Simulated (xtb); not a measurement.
C4H10NO (SMILES CC(=O)[NH+](C)C), charge +1, singlet, at a GFN2-xTB geometry. Base run: GFN0-xTB (xtb).

Geometry (Å):
```xyz
16

C      1.8445    -0.1603    -0.8861
C      0.8161     0.2203     0.0931
O      0.8700     0.8311     1.0925
N     -0.6053    -0.3110    -0.3150
C     -1.5102     0.8397    -0.4987
C     -1.0950    -1.2208     0.7382
H      2.8105     0.2265    -0.5659
H      1.9137    -1.2447    -0.9778
H      1.6136     0.2447    -1.8719
H     -0.5339    -0.8268    -1.1981
H     -2.5142     0.4953    -0.7391
H     -1.5439     1.4196     0.4230
H     -1.1503     1.4775    -1.3043
H     -0.4335    -2.0804     0.8315
H     -1.1192    -0.6886     1.6885
H     -2.0984    -1.5683     0.4996
```
Charge +1, spin multiplicity 1.
All else is at xtb's defaults.
Base energy -18.57233 Eh.

The base run was repeated with changes; each row names its change, and settings that it needs were set with it.

| change | ΔE vs base (kJ/mol) | HOMO-LUMO gap (eV) |
|---|---|---|
| base | 0.00 | 4.17 |
| etemp = 1000 | 0.00 | 4.17 |
| acc = 0.0001 | 0.00 | 4.17 |
